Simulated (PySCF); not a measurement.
BCl$_{2}$, charge +1, singlet, at a GFN2-xTB geometry (a state made from the parent by changing its charge). Base run: CCSD(T)/6-31G (PySCF).

Input for PySCF:
```python
from pyscf import gto, scf, cc

mol = gto.Mole()
mol.atom = '''
    Cl   -0.000000   -0.000000   -1.571527
    B     0.000000    0.000000    0.000000
    Cl    0.000000    0.000000    1.571527
'''
mol.basis = '6-31g'
mol.charge = 1
mol.spin = 0
mol.verbose = 4
mol.build()

mf = scf.RHF(mol)
mf.kernel()

mycc = cc.CCSD(mf)
mycc.kernel()
et = mycc.ccsd_t()
print('E(CCSD(T)) = %.10f' % (mycc.e_tot + et))
mf.analyze()
```

The base run was repeated with changes; each row names its change, and settings that it needs were set with it.

```csv
change,ΔE vs base (mEh),MP2 correlation (Eh),CC correlation without the perturbative part (Eh),basis functions
base,0.000,-0.14644,-0.15786,35
method = cisd,(withheld),-,-,35
frozen = 12,(withheld),(withheld),(withheld),35
cart = on,0.000,-0.14644,-0.15786,35
frozen = 10,5.268,-0.14066,-0.15279,35
cc.conv_tol = 1e-9,0.000,-0.14644,-0.15786,35
frozen = 11,(withheld),(withheld),(withheld),35
cc.conv_tol = 1e-5,0.000,-0.14644,-0.15786,35
density fitting = JK and correlation,0.027,-0.14644,-0.15786,35
cc.diis_space = 3,0.000,-0.14644,-0.15786,35
```

Q: What belongs in the gaps?

A: 
- method = cisd, ΔE vs base (mEh): 15.930
- frozen = 12, ΔE vs base (mEh): 28.699
- frozen = 12, MP2 correlation (Eh): -0.12102
- frozen = 12, CC correlation without the perturbative part (Eh): -0.12982
- frozen = 11, ΔE vs base (mEh): 6.442
- frozen = 11, MP2 correlation (Eh): -0.13949
- frozen = 11, CC correlation without the perturbative part (Eh): -0.15164
